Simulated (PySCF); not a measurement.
Cl3Si, charge +1, singlet, geometry from GFN2-xTB (a state made from the parent by changing its charge); CCSD(T)/3-21G (PySCF).

Input for PySCF:
```python
from pyscf import gto, scf, cc

mol = gto.Mole()
mol.atom = '''
    Cl    1.88651495   -0.44902000   -0.02617605
    Si   -0.00000000   -0.00000000   -0.00000000
    Cl   -1.33243554   -1.40915900   -0.01136841
    Cl   -0.55407941    1.85817901    0.03754447
'''
mol.basis = '3-21g'
mol.charge = 1
mol.verbose = 4
mol.build()

mf = scf.RHF(mol)
mf.kernel()

mycc = cc.CCSD(mf)
mycc.iterative_damping = 0.8
mycc.kernel()
et = mycc.ccsd_t()
print('E(CCSD(T)) = %.10f' % (mycc.e_tot + et))
```

### Question
Write the output that PySCF gives for this input, abridged.

### Answer

```
PySCF version 2.14.0

[INPUT] verbose = 4
[INPUT] num. atoms = 4
[INPUT] num. electrons = 64
[INPUT] charge = 1
[INPUT] spin (= nelec alpha-beta = 2S) = 0
[INPUT] symmetry False subgroup None
[INPUT] Mole.unit = angstrom
[INPUT] Symbol           X                Y                Z      unit          X                Y                Z       unit  Magmom
[INPUT]  1 Cl     1.886514950000  -0.449020000000  -0.026176050000 AA    3.564996585398  -0.848524824452  -0.049465565523 Bohr   0.0
[INPUT]  2 Si     0.000000000000   0.000000000000   0.000000000000 AA    0.000000000000   0.000000000000   0.000000000000 Bohr   0.0
[INPUT]  3 Cl    -1.332435540000  -1.409159000000  -0.011368410000 AA   -2.517938249237  -2.662924575966  -0.021483181372 Bohr   0.0
[INPUT]  4 Cl    -0.554079410000   1.858179010000   0.037544470000 AA   -1.047058336161   3.511449419315   0.070948765792 Bohr   0.0

nuclear repulsion = 331.402195801264
number of shells = 28
number of NR pGTOs = 108
number of NR cGTOs = 52
basis = 3-21g
ecp = {}

******** <class 'pyscf.scf.hf.RHF'> ********
method = RHF
initial guess = minao
damping factor = 0
level_shift factor = 0
DIIS = <class 'pyscf.scf.diis.CDIIS'>
diis_start_cycle = 1
diis_space = 8
diis_damp = 0
SCF conv_tol = 1e-09
SCF conv_tol_grad = None
SCF max_cycles = 50
direct_scf = True
direct_scf_tol = 1e-13
Set gradient conv threshold to 3.16228e-05
Initial guess from minao.
init E= -1659.19628183283
  HOMO = -0.444898163604005  LUMO = -0.0107633557925073  gap/eV = 11.81341
cycle= 1 E= -1658.8930507191  delta_E= 0.303  |g|= 0.531  |ddm|= 2.16
  HOMO = -0.735061367894722  LUMO = -0.325798139553172  gap/eV = 11.13662
cycle= 2 E= -1659.00371555695  delta_E= -0.111  |g|= 0.204  |ddm|= 1.38
  HOMO = -0.728027936268986  LUMO = -0.239505382632885  gap/eV = 13.29338
cycle= 3 E= -1659.01788113002  delta_E= -0.0142  |g|= 0.0305  |ddm|= 0.388
  HOMO = -0.718487981968963  LUMO = -0.231269346129877  gap/eV = 13.25789
cycle= 4 E= -1659.01821690591  delta_E= -0.000336  |g|= 0.00689  |ddm|= 0.0479
  HOMO = -0.719274933249068  LUMO = -0.230978424310978  gap/eV = 13.28722
cycle= 5 E= -1659.01826147483  delta_E= -4.46e-05  |g|= 0.00158  |ddm|= 0.0244
  HOMO = -0.719373133569615  LUMO = -0.230995780725511  gap/eV = 13.28942
cycle= 6 E= -1659.01826426045  delta_E= -2.79e-06  |g|= 0.000298  |ddm|= 0.00629
  HOMO = -0.719347003074449  LUMO = -0.23095529313224  gap/eV = 13.28982
cycle= 7 E= -1659.01826435726  delta_E= -9.68e-08  |g|= 3.79e-05  |ddm|= 0.00102
  HOMO = -0.719341557552067  LUMO = -0.230957616097284  gap/eV = 13.28960
cycle= 8 E= -1659.01826435868  delta_E= -1.42e-09  |g|= 5.82e-06  |ddm|= 0.000152
  HOMO = -0.719340623838465  LUMO = -0.230957831947498  gap/eV = 13.28957
cycle= 9 E= -1659.01826435871  delta_E= -2.64e-11  |g|= 6.85e-07  |ddm|= 2.24e-05
  HOMO = -0.719340589195581  LUMO = -0.230957885178198  gap/eV = 13.28957
Extra cycle  E= -1659.01826435871  delta_E= -2.73e-12  |g|= 2.38e-07  |ddm|= 1.81e-06
converged SCF energy = -1659.01826435871

******** <class 'pyscf.cc.ccsd.CCSD'> ********
CC2 = 0
CCSD nocc = 32, nmo = 52
max_cycle = 50
direct = 0
conv_tol = 1e-07
conv_tol_normt = 1e-05
diis_space = 6
diis_start_cycle = 0
diis_start_energy_diff = 1e+09
Init t2, MP2 energy = -1659.22542818435  E_corr(MP2) -0.207163825636544
Init E_corr(CCSD) = -0.207163825636576
cycle = 1  E_corr(CCSD) = -0.212880697045937  dE = -0.00571687141  norm(t1,t2) = 0.0640951
cycle = 2  E_corr(CCSD) = -0.21853436145871  dE = -0.00565366441  norm(t1,t2) = 0.0221079
cycle = 3  E_corr(CCSD) = -0.223543507267737  dE = -0.00500914581  norm(t1,t2) = 0.0122981
cycle = 4  E_corr(CCSD) = -0.223302362649772  dE = 0.000241144618  norm(t1,t2) = 0.00227514
cycle = 5  E_corr(CCSD) = -0.223190220726047  dE = 0.000112141924  norm(t1,t2) = 0.000771442
cycle = 6  E_corr(CCSD) = -0.223196020214897  dE = -5.79948885e-06  norm(t1,t2) = 0.000185098
cycle = 7  E_corr(CCSD) = -0.223197808059265  dE = -1.78784437e-06  norm(t1,t2) = 3.8128e-05
cycle = 8  E_corr(CCSD) = -0.223197170734978  dE = 6.37324287e-07  norm(t1,t2) = 9.38794e-06
cycle = 9  E_corr(CCSD) = -0.223197174261742  dE = -3.52676355e-09  norm(t1,t2) = 3.04885e-06
CCSD converged
E(CCSD) = -1659.241461532976  E_corr = -0.2231971742617417
CCSD(T) correction = -0.0068279172184691
E(CCSD(T)) = -1659.2482894502
```
